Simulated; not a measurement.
Neutral neon, 10 electrons, occupied as [Ne] (the NIST ground configuration).

All-electron calculation, Dirac Kohn-Sham, PBE, spin-unpolarised, spherical densities, finite nucleus; Fermi nuclear charge, rms radius 3.0055 fm. Program: a radial shooting solver on a logarithmic mesh with Libxc functionals.

Energy parts (hartree):
part                      energy
total                 -129.01345
kinetic                129.00460
electron-nucleus      -311.53298
Hartree                 65.90658
exchange-correlation   -12.39166

Orbitals (lengths in bohr, moments of r in powers of bohr; <r^-3> diverges for s and p1/2; r(90%) holds 90 % of the orbital's charge):
orbital  occ.  eigenvalue (hartree)  <r^-3>     <r>    <r^2>  r(90%)
1s1/2       2             -30.53030       -  0.1579  0.03366   0.283
2s1/2       2              -1.33781       -  0.8969   0.9829    1.45
2p1/2       2              -0.49250       -  0.9795    1.293    1.74
2p3/2       4              -0.48870   11.23  0.9826    1.302    1.74

The highest occupied level is 2p3/2 at -13.298 eV. The density falls to 0.001 e/bohr^3 at r = 2.98 bohr. For comparison, the ionisation energy in NIST's Atomic Spectra Database is 21.565 eV (measured). In exact Kohn-Sham theory the highest level is minus the ionisation energy, but local and semilocal functionals leave it too shallow, through self-interaction and a potential that decays too fast; potentials with the right tail come closer.

Timing: the calculation behind this took 0.07 s of wall time on one thread (processor not recorded).
